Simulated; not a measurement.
All-electron atom: Fr in [Rn] 7s1.

All-electron calculation, Dirac Kohn-Sham, PBE, spin-unpolarised, spherical densities, point nucleus. Program: a radial shooting solver on a logarithmic mesh with Libxc functionals.

Energy parts (hartree):
part                       energy
total                 -24328.7531
kinetic                29030.8105
electron-nucleus      -62148.1382
Hartree                 9221.5836
exchange-correlation    -433.0090

Orbitals (lengths in bohr, moments of r in powers of bohr; r(90%) holds 90 % of the orbital's charge):
orbital  occ.  eigenvalue (hartree)       <r^4>  r(90%)   <1/r>
1s1/2       2             -3719.452   2.618e-07  0.0272   111.6
2s1/2       2             -679.7088  0.00003655  0.0968   27.89
2p1/2       2             -654.0460  0.00002126  0.0843   27.80
2p3/2       4             -547.0967  0.00003695  0.0970   21.36
3s1/2       2             -167.6222    0.001308   0.236   10.19
3p1/2       2             -156.0161    0.001122   0.227   10.09
3p3/2       4             -131.7470    0.001681   0.251   8.398
3d3/2       4             -113.0608    0.001082   0.226   8.300
3d5/2       6             -108.0063    0.001218   0.233   7.940
4s1/2       2             -40.54303     0.02752   0.501   4.350
4p1/2       2             -35.41437     0.02851   0.507   4.237
4p3/2       4             -29.27518     0.04156   0.557   3.654
4d3/2       4             -21.01910     0.04556   0.572   3.466
4d5/2       6             -19.87748     0.05075   0.587   3.340
4f5/2       6              -9.08571     0.06266   0.618   3.043
4f7/2       8              -8.80575     0.06620   0.626   2.996
5s1/2       2              -8.11215      0.5621    1.06   1.875
5p1/2       2              -6.23201      0.7096    1.13   1.758
5p3/2       4              -4.91740       1.060    1.25   1.545
5d3/2       4              -2.21226       2.186    1.50   1.300
5d5/2       6              -2.02992       2.495    1.55   1.254
6s1/2       2              -1.03831       18.10    2.54  0.7420
6p1/2       2              -0.57155       35.79    3.01  0.6310
6p3/2       4              -0.40436       63.30    3.46  0.5434
7s1/2       1              -0.07982        1948    8.23  0.2261

The highest occupied level is 7s1/2 at -2.172 eV. For comparison, the ionisation energy in NIST's Atomic Spectra Database is 4.073 eV (measured). In exact Kohn-Sham theory the highest level is minus the ionisation energy, but local and semilocal functionals leave it too shallow, through self-interaction and a potential that decays too fast; potentials with the right tail come closer. The density falls to 0.001 e/bohr^3 at r = 4.91 bohr.

Beside tabulated values, note that spin-unpolarised runs miss the spin-polarisation part of the exchange energy of open shells.

Timing: the calculation behind this took 0.27 s of wall time on one thread (processor not recorded).
